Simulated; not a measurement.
Reactions of `CSB(C)O`.

Gas-phase electronic energies from the program, PBE0-D4/def2-TZVP geometries. CBS: MP2 limit from def2 TZ/QZ plus the TZ coupled-cluster correction, frozen cores. This one scheme is used for every species. Double bonds are as drawn, so ΔE can hold a change between cis and trans. DFT in def2-TZVPP. Triplets are unrestricted, without spin–orbit coupling. For Br, Ge outer-core shells are correlated without core-valence functions, which leaves a few kJ/mol of doubt a bond. Scalar relativity is left out up to krypton. Each species was taken in one conformer, which may not be the lowest.

| reaction | r2SCAN-D4 (eV) |
| --- | --- |
| `CSB(C)O` + `F/C=[CH]/[GeH3]` → `CB(O)/C=C/F` + `C[S][GeH3]` | -0.07 |
| `CSB(C)O` + HCl → `CSB(O)Cl` + CH₄ | -0.96 |
| `CSB(C)O` + `CBr` → `CSB(C)Br` + CH₃OH | 0.76 |
| `CSB(C)O` + NH₃ → `CSB(C)N` + H₂O | 0.19 |
| `CSB(C)O` + H–F → `CSB(O)F` + CH₄ | -1.48 |
| `CSB(C)O` → `[CH2]` (triplet) + `CB(O)S` | 4.18 |
| `CSB(C)O` + fluoromethane → `CSB(O)CF` + CH₄ | 0.06 |
| `CSB(C)O` + CH₃NH₂ → `CNB(C)O` + CH₃SH | -0.34 |
| `CSB(C)O` + ethanol → `CSB(C)C` + `OCO` | 1.28 |
| `CSB(C)O` + H₂S → `CB(O)S` + CH₃SH | 0.03 |

Problem. Give the CCSD(T)/CBS values in the same order. (An estimate is asked.)

Solution. The program gave: -0.03, -0.90, 0.73, 0.13, -1.37, 4.41, 0.10, -0.37, 1.31, 0.04 eV.

Largest T1 diagnostic: 0.013, for `CB(O)/C=C/F`.

Wall times of runs on species here (2 to 14 atoms): PBE0-D4/def2-TZVPP single point (26 runs), 0.15 to 4.4 s each; CCSD(T)/def2-TZVPP single point (26 runs), 0.25 s to 7 min each. They ran on 2 to 4 threads of various AMD EPYC, Arm Neoverse and Intel Xeon processors (where recorded). Some hosts were shared, so the times are rough. The program was a development build.
